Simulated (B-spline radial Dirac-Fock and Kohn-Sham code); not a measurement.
# Pu: input and output of one calculation

ΔSCF core binding energies without Breit or QED terms, calculated with a radial finite-basis atomic code. Keys: rel is the Hamiltonian (dirac, or spin-free x2c and nr, where L3 and M5 stand for the whole 2p and 3d shells), method is hf or an exchange,correlation pair (spin-unpolarised, also for the hole states), nuc the nuclear model, radius_factor scales its radius, rmax is the box in bohr, h the logarithmic mesh step, order the B-spline order, points the quadrature points per cell, c_factor scales the speed of light, and damp, ndamp, maxit and tol steer the iteration. The run stops when the commutator error falls below 10·tol·max(1, Z/10), or the numerical noise floor, and the energy has settled to about 1e-8 Ha; the virial ratio is −V/T.

Input (task.json):

```json
{"items": [{"Z": 94, "q": 0, "cfg": [[1, 0, 2], [2, 0, 2], [2, 1, 6], [3, 0, 2], [3, 1, 6], [3, 2, 10], [4, 0, 2], [4, 1, 6], [4, 2, 10], [4, 3, 14], [5, 0, 2], [5, 1, 6], [5, 2, 10], [5, 3, 6], [6, 0, 2], [6, 1, 6], [7, 0, 2]], "A": 244, "rrms": 5.8948, "do": "settings", "holes": ["K", "L3", "M5"],
  "settings": [{"rel": "dirac", "method": "hf", "nuc": "fermi", "radius_factor": 1.0, "rmax": 60.0, "h": 0.3, "order": 8, "points": 10, "c_factor": 1.0, "maxit": 60, "damp": 0.5, "ndamp": 3, "tol": 1e-08}]}]}
```

Command: `python xray2_run.py task.json out`

Ground-state iterations:

```
iter   energy (Ha)        error
   1   -29643.18718876  4.00e+00
   2   -29650.42219394  5.17e-01
   3   -29655.28311849  1.48e-01
   4   -29655.75959278  6.32e-02
   5   -29655.84611735  2.27e-02
   6   -29655.85646230  7.70e-03
   7   -29655.85787549  3.49e-03
   8   -29655.85845450  1.94e-03
   9   -29655.85859287  2.03e-04
  10   -29655.85859576  4.31e-05
  11   -29655.85859592  1.20e-05
  12   -29655.85859593  7.74e-07
```

The ground state converged in 12 iterations, with total energy -29655.85860 Ha, virial ratio 1.80880 and highest orbital energy -5.14 eV. ΔSCF binding energies: K (1s) 122578.1 eV, L3 (2p3/2) 18121.4 eV, M5 (3d5/2) 3787.9 eV.
